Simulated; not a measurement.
CH₂BNOS, SMILES `SB1N=CO1`, relaxed with RKS PBE0-D4/def2-TZVP in the Gaussian-basis code of the program from a PBE-D4/def2-SVP geometry. The force threshold is 0.005 eV/Å; the program also tests the step.

Charge 0, multiplicity 1.

Start:

```xyz
7

S     0.592    1.868   -1.023
B     0.062    0.422   -0.124
N     0.207   -1.065   -0.281
C    -0.482   -0.981    0.809
O    -0.706    0.382    1.099
H     1.217    1.123   -1.979
H    -0.890   -1.750    1.500
```

| step | energy (eV) | largest force (eV/Å) | largest move (Å) |
| --- | --- | --- | --- |
| 1 | -16111.4968 | 1.300 | 0.000 |
| 2 | -16111.5278 | 0.382 | 0.016 |
| 3 | -16111.5284 | 0.242 | 0.013 |
| 4 | -16111.5322 | 0.072 | 0.011 |
| 5 | -16111.5323 | 0.037 | 0.001 |
| 6 | -16111.5324 | 0.022 | 0.000 |
| 7 (rejected) | -16111.5323 | 0.031 | 0.002 |
| 8 | -16111.5324 | 0.005 | 0.001 |

End:

```xyz
7

S     0.589    1.852   -1.020
B     0.066    0.418   -0.125
N     0.200   -1.059   -0.267
C    -0.481   -0.976    0.808
O    -0.699    0.370    1.088
H     1.209    1.127   -1.967
H    -0.883   -1.732    1.484
```

It took 35 s on 2 threads of an Arm Neoverse V1 on a shared host, with 0.36 GiB of host memory at the peak.
